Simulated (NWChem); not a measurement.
Molecule: AlH₂OCl₃; SMILES of its parts O.[Cl][Al]([Cl])[Cl]

```xyz
7

Al    -0.0015    -0.0649     0.0320
Cl    -0.0501    -2.1662     0.2143
Cl     1.8417     0.9298     0.4508
Cl    -1.7966     1.0145     0.4509
O      0.0081     0.3487    -1.9067
H     -0.7677     0.9313    -2.0669
H      0.8095     0.8956    -2.0667
```
Atoms are numbered in this order, from 1.

Computed with NWChem. Coordinates come from a PBE-D3(BJ)/def2-SVP optimisation. Level SCAN/def2-SVP: energy and gradient on several grids; changes count from the extra-fine grid, which is no exact limit either.

```json
[
 {"grid": "xcoarse", "size of the energy change (μHa)": "30000", "largest change of a gradient component (μHa/bohr)": "7000", "time, medium = 1 (rough)": "about 1"},
 {"grid": "coarse", "size of the energy change (μHa)": "20000", "largest change of a gradient component (μHa/bohr)": "700", "time, medium = 1 (rough)": "about 1"},
 {"grid": "medium", "size of the energy change (μHa)": "5000", "largest change of a gradient component (μHa/bohr)": "400", "time, medium = 1 (rough)": "about 1"},
 {"grid": "fine", "size of the energy change (μHa)": "2000", "largest change of a gradient component (μHa/bohr)": "100", "time, medium = 1 (rough)": "about 1"},
 {"grid": "xfine", "size of the energy change (μHa)": "< 10", "largest change of a gradient component (μHa/bohr)": "< 30", "time, medium = 1 (rough)": "2"}
]
```
